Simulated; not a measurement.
Method: the program with B3LYP-D3(BJ)/def2-SVP. No frequencies were computed at this level.

Input:
```yaml
crystal:
  periodic: [false, false, false]
  atoms:
    - { symbol: N, position_ang: [0.051649, 0.744966, 1.345431] }
    - { symbol: B, position_ang: [0.04996, 0.865698, -1.373122] }
    - { symbol: B, position_ang: [0.047168, -0.880954, 1.448797] }
    - { symbol: B, position_ang: [0.061464, -0.914813, -1.323625] }
    - { symbol: B, position_ang: [0.909243, 1.395478, 0.106896] }
    - { symbol: N, position_ang: [0.832024, -1.291227, 0.088711] }
    - { symbol: B, position_ang: [-0.818627, 1.38308, 0.095464] }
    - { symbol: B, position_ang: [-0.799282, -1.463228, 0.070792] }
    - { symbol: B, position_ang: [1.418567, -0.024949, 0.929692] }
    - { symbol: B, position_ang: [1.468095, -0.064241, -0.789255] }
    - { symbol: B, position_ang: [-1.355335, -0.006365, 0.972432] }
    - { symbol: B, position_ang: [-1.401416, -0.029948, -0.820077] }
    - { symbol: H, position_ang: [0.072263, 1.488882, -2.369401] }
    - { symbol: H, position_ang: [0.196182, -1.449898, 2.463786] }
    - { symbol: H, position_ang: [0.191631, -1.673314, -2.214579] }
    - { symbol: H, position_ang: [1.49082, 2.396494, 0.312088] }
    - { symbol: H, position_ang: [-1.370578, 2.402318, 0.301981] }
    - { symbol: H, position_ang: [-1.233531, -2.555353, 0.104469] }
    - { symbol: H, position_ang: [2.339343, -0.117577, 1.650628] }
    - { symbol: H, position_ang: [2.503889, -0.247395, -1.314684] }
    - { symbol: H, position_ang: [-2.243475, 0.085567, 1.737434] }
    - { symbol: H, position_ang: [-2.409853, -0.043224, -1.423655] }
basis:
  gaussian: { orbitals: def2-svp }
hamiltonian:
  xc: b3lyp
  dispersion: d3bj
relax:
  max_steps: 150
```

Output:

```
Functional definition: B3LYP
2494 factors; integrals over basis functions are off by at most 3.4e-4 eV
mean field evaluation 1: about -9894.5104 eV, gradient 4.7e1 eV
mean field evaluation 2: about -9889.7439 eV, gradient 6.8e1 eV
mean field evaluation 4: about -9901.1327 eV, gradient 4.4e0 eV
mean field evaluation 8: about -9901.4174 eV, gradient 1.9e-1 eV
mean field evaluation 16: about -9901.4175 eV, gradient 1.5e-5 eV
mean field -9901.41747136 eV, -363.8703806505 hartree, gradient 1.6e-5 eV, S^2 0.000000; 0 other end points of the search recorded, 0 dependent functions left out
reference -9901.41780185 eV, -363.8703927959 hartree; 37, 37 occupied and 181, 181 virtual orbitals, 2494 factors
relax step   1: F+E_penalty+E_count = -9903.06983185 eV  Δ(F+E_penalty+E_count) = +0.000e0 eV  max|allowed force component| = 6.968e-1 eV/Å  Δτ_max = 0.0000 Å  (29 SCF iters, accepted)
these checks for a lower state are left out or cut short: starts, cluster_reference, orbital_swaps, neighbouring_geometries, increment
2494 factors; integrals over basis functions are off by at most 3.6e-4 eV
mean field -9901.54412087 eV, -363.8750349342 hartree, gradient 9.6e-6 eV, S^2 0.000000; 0 other end points of the search recorded, 0 dependent functions left out
reference -9901.54445461 eV, -363.8750471991 hartree; 37, 37 occupied and 181, 181 virtual orbitals, 2494 factors
relax step   2: F+E_penalty+E_count = -9903.18755648 eV  Δ(F+E_penalty+E_count) = -1.177e-1 eV  max|allowed force component| = 4.437e-1 eV/Å  Δτ_max = 0.0410 Å  (33 SCF iters, accepted)
these checks for a lower state are left out or cut short: starts, cluster_reference, orbital_swaps, neighbouring_geometries, increment
2494 factors; integrals over basis functions are off by at most 3.8e-4 eV
mean field -9901.58641314 eV, -363.8765891465 hartree, gradient 9.3e-6 eV, S^2 0.000000; 0 other end points of the search recorded, 0 dependent functions left out
reference -9901.58674805 eV, -363.8766014544 hartree; 37, 37 occupied and 181, 181 virtual orbitals, 2494 factors
relax step   3: F+E_penalty+E_count = -9903.22261801 eV  Δ(F+E_penalty+E_count) = -3.506e-2 eV  max|allowed force component| = 1.838e-1 eV/Å  Δτ_max = 0.0195 Å  (33 SCF iters, accepted)
these checks for a lower state are left out or cut short: starts, cluster_reference, orbital_swaps, neighbouring_geometries, increment
2494 factors; integrals over basis functions are off by at most 3.9e-4 eV
mean field evaluation 32: about -9901.3445 eV, gradient 1.9e0 eV
mean field -9901.58919006 eV, -363.8766911964 hartree, gradient 9.4e-6 eV, S^2 0.000000; 0 other end points of the search recorded, 0 dependent functions left out
reference -9901.58952472 eV, -363.8767034950 hartree; 37, 37 occupied and 181, 181 virtual orbitals, 2494 factors
relax step   4: F+E_penalty+E_count = -9903.22448725 eV  Δ(F+E_penalty+E_count) = -1.869e-3 eV  max|allowed force component| = 1.273e-1 eV/Å  Δτ_max = 0.0134 Å  (33 SCF iters, accepted)
these checks for a lower state are left out or cut short: starts, cluster_reference, orbital_swaps, neighbouring_geometries, increment
2494 factors; integrals over basis functions are off by at most 3.9e-4 eV
mean field -9901.59049209 eV, -363.8767390451 hartree, gradient 9.7e-6 eV, S^2 0.000000; 0 other end points of the search recorded, 0 dependent functions left out
reference -9901.59082681 eV, -363.8767513461 hartree; 37, 37 occupied and 181, 181 virtual orbitals, 2494 factors
relax step   5: F+E_penalty+E_count = -9903.22593843 eV  Δ(F+E_penalty+E_count) = -1.451e-3 eV  max|allowed force component| = 9.374e-3 eV/Å  Δτ_max = 0.0063 Å  (34 SCF iters, accepted)
2494 factors; integrals over basis functions are off by at most 3.9e-4 eV
mean field -9901.59049209 eV, -363.8767390451 hartree, gradient 9.7e-6 eV, S^2 0.000000; 1 other end points of the search recorded, 0 dependent functions left out
reference -9901.59082681 eV, -363.8767513461 hartree; 37, 37 occupied and 181, 181 virtual orbitals, 2494 factors
Total energy: -9903.22627316 eV, -363.9368528908 hartree
Atom 0 at     0.058674     0.743107     1.361272 Å, force    -0.001371     0.002238     0.000069 eV/Å
Atom 1 at     0.053245     0.862675    -1.365139 Å, force     0.003144     0.003637    -0.002332 eV/Å
Atom 2 at     0.043828    -0.898268     1.479306 Å, force     0.003916     0.008626     0.002109 eV/Å
Atom 3 at     0.052148    -0.911043    -1.342259 Å, force     0.003104    -0.002678     0.002925 eV/Å
Atom 4 at     0.932463     1.402420     0.088267 Å, force     0.002602    -0.003229     0.000087 eV/Å
Atom 5 at     0.841912    -1.299954     0.100052 Å, force     0.000054    -0.001513    -0.002285 eV/Å
Atom 6 at    -0.830426     1.392319     0.079419 Å, force     0.001338    -0.000267     0.004181 eV/Å
Atom 7 at    -0.828445    -1.466656     0.080172 Å, force    -0.000594     0.001877     0.003886 eV/Å
Atom 8 at     1.450243    -0.025489     0.945151 Å, force    -0.002812    -0.009374    -0.000651 eV/Å
Atom 9 at     1.484257    -0.037718    -0.799063 Å, force    -0.000977     0.006282     0.002072 eV/Å
Atom 10 at    -1.379239    -0.027412     0.969572 Å, force     0.000485    -0.005490    -0.003081 eV/Å
Atom 11 at    -1.395778    -0.032496    -0.813254 Å, force    -0.004600    -0.002679    -0.000068 eV/Å
Atom 12 at     0.078750     1.497842    -2.378365 Å, force    -0.001869    -0.000333    -0.000706 eV/Å
Atom 13 at     0.199988    -1.472455     2.507874 Å, force     0.001110    -0.000079    -0.000391 eV/Å
Atom 14 at     0.177042    -1.672473    -2.251554 Å, force    -0.000799     0.000663    -0.000353 eV/Å
Atom 15 at     1.532976     2.413755     0.282707 Å, force    -0.001664    -0.000054    -0.000647 eV/Å
Atom 16 at    -1.393534     2.424704     0.277650 Å, force    -0.000021    -0.000171    -0.001030 eV/Å
Atom 17 at    -1.284223    -2.567504     0.120618 Å, force     0.000349     0.000889    -0.001596 eV/Å
Atom 18 at     2.380049    -0.122812     1.678649 Å, force    -0.000877    -0.000088     0.000833 eV/Å
Atom 19 at     2.536814    -0.205566    -1.333120 Å, force    -0.001622    -0.000502    -0.000335 eV/Å
Atom 20 at    -2.287409     0.051171     1.737883 Å, force     0.000645     0.001035    -0.001141 eV/Å
Atom 21 at    -2.423133    -0.048152    -1.425635 Å, force     0.000459     0.001209    -0.001545 eV/Å
Dipole moment:     0.037470    -0.023148     0.060836 e Å
```

Cost: roughly 110 core-seconds.
